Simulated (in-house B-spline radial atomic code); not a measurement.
The outermost shell (largest non-relativistic mean radius) with and without relativity; Dirac values are averaged over j. Computed with a radial B-spline atomic code at the basis-set limit: non-relativistic Hartree-Fock and Dirac-Hartree-Fock, averages of the configuration (point nuclei without relativity, finite nuclei with it).

| ion | configuration | outermost shell | radius non-relativistic (bohr) | radius Dirac (bohr) | radius change (%) | level non-relativistic (eV) | level Dirac (eV) | spin-orbit splitting (eV) |
| --- | --- | --- | --- | --- | --- | --- | --- | --- |
| Ar4+ | [Ne] 3s2 3p2 | 3p | 1.3449 | 1.3436 | -0.093994 | -73.221 | -73.245 | 0.26767 |
| Cr4+ | [Ar] 3d2 | 3d | 1.0115 | 1.0148 | 0.32709 | -68.814 | -68.485 | 0.11202 |
| Br4+ | [Ar] 3d10 4s2 4p1 | 4p | 1.7176 | 1.7092 | -0.49241 | -58.378 | -58.555 | 0.76628 |
| Kr4+ | [Ar] 3d10 4s2 4p2 | 4p | 1.6216 | 1.6132 | -0.51796 | -62.628 | -62.829 | 0.9529 |
| Nb4+ | [Kr] 4d1 | 4d | 1.6013 | 1.6147 | 0.84057 | -50.367 | -49.782 | 0.22621 |
| Tc4+ | [Kr] 4d3 | 4d | 1.4299 | 1.4407 | 0.75659 | -56.700 | -56.05 | 0.35627 |
| Pd4+ | [Kr] 4d6 | 4d | 1.2395 | 1.2478 | 0.67124 | -66.000 | -65.234 | 0.6252 |
| Te4+ | [Kr] 4d10 5s2 | 5s | 1.9735 | 1.907 | -3.3698 | -54.490 | -56.493 | - |
| Pr4+ | [Xe] 4f1 | 5p | 1.6427 | 1.6179 | -1.5077 | -66.871 | -67.655 | 3.6836 |
| Ho4+ | [Xe] 4f9 | 5p | 1.4509 | 1.4115 | -2.7142 | -75.672 | -77.672 | 6.3363 |
| Tm4+ | [Xe] 4f11 | 5p | 1.4125 | 1.3697 | -3.0322 | -77.686 | -80.051 | 7.1703 |
| Hg4+ | [Xe] 4f14 5d8 | 5d | 1.3175 | 1.3317 | 1.0774 | -66.319 | -64.615 | 2.2611 |
| Ac4+ | [Xe] 4f14 5d10 6s2 6p5 | 6p | 1.9413 | 1.8702 | -3.6624 | -56.515 | -58.287 | 8.0246 |

Time and hardware: 26 timed runs behind this took 0.03 to 1.8 s of wall time each (median 0.46 s), on one thread (processor not recorded).
